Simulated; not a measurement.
Harmonic frequencies (cm⁻¹) at PBE0-D4/def2-TZVP from the program: 41, 97, 117, 130, 163, 180, 273, 551, 638, 638, 792, 795, 1228, 1442, 1445, 3082, 3192, 3194.

Q: Which molecule is it?
A. `C[O][SnH]([F])[Cl]`
B. `C=[CH][SnH2][Cl]`
C. `[CH3][Sn]([F])([F])[Br]`
D. `[OH][Sn]([Cl])([Cl])[Br]`

A: C.

Wall times of runs on species here: PBE0-D4/def2-TZVP vibrational analysis (4 runs), 77 s to 2.6 min each. They ran on 4 threads of Arm Neoverse V2 or Intel Xeon Platinum 8488C (where recorded). Some shared hosts; development build.
